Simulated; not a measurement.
Rh3+, configuration [Kr] 4d(up 3, down 3) (spins set by hand, not the high-spin state). All-electron calculation, scalar-relativistic Kohn-Sham, r2SCAN, spin-polarised, spherical densities, finite nucleus; meta-GGA in the generalised Kohn-Sham scheme; Fermi nuclear charge, rms radius 4.4945 fm. Program: a radial shooting solver on a logarithmic mesh with Libxc functionals.

Unscreened Slater integrals over Kohn-Sham orbitals (cm^-1). They are taken over the spin-up orbitals.

\begin{tabular}{lr}
integral & value \\ \hline
F0(4d,4d) & 145780 \\
F2(4d,4d) & 73565 \\
F4(4d,4d) & 48326 \\
F0(4d,4p) & 162020 \\
F2(4d,4p) & 80656 \\
G1(4d,4p) & 101450 \\
G3(4d,4p) & 62190 \\
F0(4d,4s) & 167140 \\
G2(4d,4s) & 74600 \\
F0(4d,3d) & 196460 \\
F2(4d,3d) & 37714 \\
F4(4d,3d) & 16495 \\
G0(4d,3d) & 11993 \\
G2(4d,3d) & 13721 \\
G4(4d,3d) & 10391 \\
F0(4p,4p) & 185170 \\
F2(4p,4p) & 97576 \\
F0(4p,4s) & 193010 \\
G1(4p,4s) & 131370 \\
F0(4p,3d) & 239570 \\
F2(4p,3d) & 56157 \\
G1(4p,3d) & 17766 \\
G3(4p,3d) & 17276 \\
F0(4s,4s) & 202090 \\
F0(4s,3d) & 257410 \\
G2(4s,3d) & 20754 \\
F0(3d,3d) & 539250 \\
F2(3d,3d) & 267610 \\
F4(3d,3d) & 170490 \\
\end{tabular}

Derived for the open shells (J is the average intra-shell exchange parameter used in DFT+U). 4d: Racah B = F2/49 - 5 F4/441 = 953.4 cm^-1, C = 35 F4/441 = 3835 cm^-1, C/B = 4.02, F4/F2 = 0.657, J = (F2 + F4)/14 = 8706 cm^-1.

Run time: the calculation behind this took 0.18 s on one thread (processor not recorded).
